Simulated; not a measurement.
Input for the program:
Input:
```yaml
crystal:
  periodic: [false, false, false]
  atoms:
    - {symbol: O, position_ang: [-0.02311961, 0.70996455, -0.01256427]}
    - {symbol: O, position_ang: [0.02311961, -0.70996455, 0.01256427]}
    - {symbol: H, position_ang: [0.91389752, 0.94248526, -0.03262698]}
    - {symbol: H, position_ang: [-0.91389752, -0.94248526, 0.03262698]}
basis:
  gaussian:
    orbitals: def2-SVPD
hamiltonian:
  xc: r2scan
```

**Question.** Predict the number of basis functions from the program with R2SCAN/def2-SVPD.

**Answer.** 62

**Question.** Give the total energy at the level R2SCAN/def2-SVPD for this fixed geometry, which is planar trans hydrogen peroxide and not the molecule's skewed minimum.

**Answer.** -151.3639 Eh
